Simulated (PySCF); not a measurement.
From one molecule to another.

First species: C5H11BN2O.
Structure used (PBE0-D3(BJ)/def2-SVP), in Å, numbered top down from 1:
```xyz
20
C5H11BN2O angstrom
B      3.1599    0.7752    1.2877
N      2.1853    0.5423    0.1315
C      1.4176    0.3808   -0.7112
C      0.3970    0.1551   -1.7122
C     -0.7251   -0.7963   -1.2392
O     -0.9378   -1.8014   -1.8813
N     -1.4128   -0.4387   -0.1242
C     -1.2038    0.7656    0.6464
C     -2.4022   -1.3591    0.3926
H      4.0176    1.5387    0.8670
H      2.4807    1.2712    2.1805
H      3.6042   -0.3244    1.5857
H      0.8423   -0.3299   -2.5918
H     -0.0120    1.1275   -2.0335
H     -0.7423    1.5606    0.0481
H     -0.5704    0.5904    1.5333
H     -2.1782    1.1456    0.9886
H     -2.4087   -2.2559   -0.2367
H     -3.4047   -0.9002    0.3798
H     -2.1596   -1.6400    1.4303
```

Second species: MgMe(SeMe), C2H6MgSe.
SMILES: `C[Se][Mg][CH3]`

Levels: PBE0/def2-SVPD for dipole moment, HOMO energy, LUMO energy, HOMO–LUMO gap, static isotropic polarisability and electronic spatial extent ⟨r²⟩ about the centre of nuclear charge; TDDFT PBE0/def2-SVPD for lowest singlet excitation; TDA PBE0/def2-SVPD for lowest triplet excitation (Tamm–Dancoff); ΔSCF PBE0/def2-SVPD for vertical ionisation energy; PBE0-D3(BJ)/def2-SVP for rotational constant A and rotational constant C. Geometries: PBE0-D3(BJ)/def2-SVP. Each structure is a single optimised conformer of the isolated species, non-relativistic unless stated; the electronic structure was computed with PySCF and density fitting.

Dipoles, sizes and rotational constants follow the conformer. The torsions of the flexible species, by atom-mapped SMILES:
- `[BH3-:1][N+:2]#[C:3][CH2:4][C:5](=[O:6])[N:7]([CH3:8])[CH3:9]`: C3–C4–C5–O6 -122°, C4–C5–N7–C8 1°

Values for the first species:

- Dipole moment: 5.96 D
- HOMO energy: -7.70 eV
- LUMO energy: -0.96 eV
- HOMO–LUMO gap: 6.74 eV
- Lowest singlet excitation: 5.47 eV
- Lowest triplet excitation (Tamm–Dancoff): 4.77 eV
- Static isotropic polarisability: 102.4 au
- Vertical ionisation energy: 9.39 eV
- Electronic spatial extent ⟨r²⟩ about the centre of nuclear charge: 1513 bohr²
- Rotational constant A: 2.590 GHz
- Rotational constant C: 0.808 GHz

Question: Estimate the same properties for the second species, and the change in each.

Answer: 
```csv
property,first,second,second less first
dipole moment,5.96 D,1.68 D,-4.28 D
HOMO energy,-7.70 eV,-6.14 eV,+1.56 eV
LUMO energy,-0.96 eV,-0.92 eV,+0.04 eV
HOMO–LUMO gap,6.74 eV,5.22 eV,-1.52 eV
lowest singlet excitation,5.47 eV,4.03 eV,-1.44 eV
lowest triplet excitation (Tamm–Dancoff),4.77 eV,3.81 eV,-0.96 eV
static isotropic polarisability,102.4 au,86.6 au,-15.8 au
vertical ionisation energy,9.39 eV,8.23 eV,-1.16 eV
electronic spatial extent ⟨r²⟩ about the centre of nuclear charge,1513 bohr²,946 bohr²,-567 bohr²
rotational constant A,2.590 GHz,9.378 GHz,+6.788 GHz
rotational constant C,0.808 GHz,1.230 GHz,+0.422 GHz
```

On the first: A dipole of 5.96 D is allowed in C1, and pure rotational transitions are dipole-allowed. The ΔSCF ionisation energy exceeds −ε(HOMO) by 1.69 eV with PBE0.

On the second: The 10 singlets span 4.03 to 6.02 eV, and their oscillator strengths add up to 0.63. The polarisability is 12.84 Å³ as a volume (1 au = 0.148185 Å³), or 1.35 au for each of the 64 electrons. Relativistic effects, spin–orbit coupling among them, are left out although an element past zinc is present.

Wall times with 10 to 20 atoms in the input: TDDFT PBE0/def2-SVPD (2 runs), 43 s to 4.5 min each; PBE0-D3(BJ)/def2-SVP geometry optimisation (2 runs), 40 s to 5.4 min each. They ran on one thread of Intel Xeon Platinum 8581C (where recorded). The times give a sense of scale, and aren't a controlled comparison. Some hosts were shared with other jobs.
